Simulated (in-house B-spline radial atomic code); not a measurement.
# OEP/ALDAx excitations of Og6+

Method: OEP/ALDAx. Computed with an all-electron radial atomic-structure program (B-spline basis): linear response of the closed shell [Rn] 5f14 6d10 7s2 with the adiabatic LDA exchange kernel on the exchange-only optimised effective potential; scalar-relativistic (spin-free one-electron X2C), finite nucleus, no spin-orbit coupling, no double excitations, S, P, D and F terms only; shells from n = 5 respond. Only terms of natural parity with L up to 3 were computed.

The configuration is carried over from the isoelectronic series.

Spin-orbit coupling is strong here, so these LS terms don't match observed levels.

Command:
```bash
python run_td.py task.json out
```
Settings (radii: box in bohr, nucleus in fm):
```
Z                        118
electrons                112
configuration            [Rn] 5f14 6d10 7s2
hamiltonian              x2c
method                   oep
box_radius               14.35
rms_radius               6.13519
intervals                100
```

Cost of the run: 5.8 s on 1 thread of Intel(R) Xeon(R) Platinum 8259CL CPU @ 2.50GHz (Skylake/Cascade Lake), with other jobs on the host.

The lowest states, in the order of their Tamm-Dancoff energies; the method's threshold (minus the highest occupied level) is 92.33 eV. Labels give the largest channel, * marks a mixed state, and oscillator strengths are full-response dipole values. Semilocal kernels can invert the small singlet-triplet splittings of Rydberg terms. Energies in eV:

```csv
state,full response,Tamm-Dancoff,oscillator strength
7s → 7p 3P,24.643,24.697,-
7s → 7p 1P,27.433,27.721,1.47
6d → 7p 3P,36.75,36.78,-
6d → 7p 3F,36.90,36.93,-
6d → 7p 1F,?,?,-
6d → 7p 1P,38.97,39.14,1.59
7s → 6f 3F,41.90,41.92,-
7s → 6f 1F,43.32,43.35,-
7s → 8s 3S,45.32,45.33,-
7s → 7d 3D,?,?,-
```

Task: Where does 6d → 7p 1F lie?

Result: At 37.68 eV in full response, 37.69 eV in Tamm-Dancoff.

Task: Where does 7s → 7d 3D lie?

Result: At 45.66 eV in full response, 45.67 eV in Tamm-Dancoff.

Task: How large is the singlet-triplet splitting of 7s → 7p (P terms) in Tamm-Dancoff?

Result: 3.02 eV, from the unrounded values.

Task: What polarisabilities and dispersion coefficient does the method give?

Result: Dipole 4.73 bohr³, quadrupole 8.105 bohr⁵, C6 31.27 hartree·bohr⁶ for two such species.
